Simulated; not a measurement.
Reaction (ligand exchange at the Si–Se bond): `O[Si]1([SeH])CN1` + HCl → `O[Si]1(Cl)CN1` + H₂Se

Computed with an electronic-structure code on PBE0-D4/def2-TZVP structures; ΔE is electronic, products minus reactants. CCSD(T)/CBS adds triple-zeta CCSD(T) − MP2 to the extrapolated MP2 energy (def2 sets, frozen cores). This one scheme is used for every species. For Se outer-core shells are correlated without core-valence functions, which leaves a few kJ/mol of doubt a bond. Scalar relativity is left out up to krypton. One conformer a species, not always the lowest.

| level | ΔE (eV) |
| --- | --- |
| MP2/def2-TZVPP | -0.34 |
| SCS-MP2/def2-QZVPP | -0.38 |

(1) What does CCSD(T)/CBS give? (Best estimate.)

Largest T1 diagnostic among the species: 0.011.

Answers

(1) Computed: -0.36 eV. The listed levels differ from it by 0.02, -0.02 eV.

The D4 term adds +0.04 eV with B3LYP and +0.02 eV with PBE0; it sums over pairs of atoms, weighted by their polarisabilities, and B3LYP, whose exchange is more repulsive, gets the larger term. In def2-TZVPP, CCSD(T) changes the Hartree–Fock value by +0.14 eV (the triples alone add +0.02 eV) and MP2 changes it by +0.16 eV.

B3LYP here is the variant with VWN-RPA as its local correlation; programs differ in this.

CCSD(T)/CBS has its own doubt, a few kJ/mol and more with outer-core shells, so smaller differences from it don't rank the levels.

Wall-clock times of runs on species here (2 to 10 atoms): PBE0-D4/def2-TZVPP single point (4 runs), 0.2 to 4.2 s each; CCSD(T)/def2-TZVPP single point (4 runs), 0.25 s to 4.5 min each. They ran on 2 to 4 threads of various AMD EPYC and Arm Neoverse processors (where recorded). Some hosts were shared with other jobs. The program was a development build.
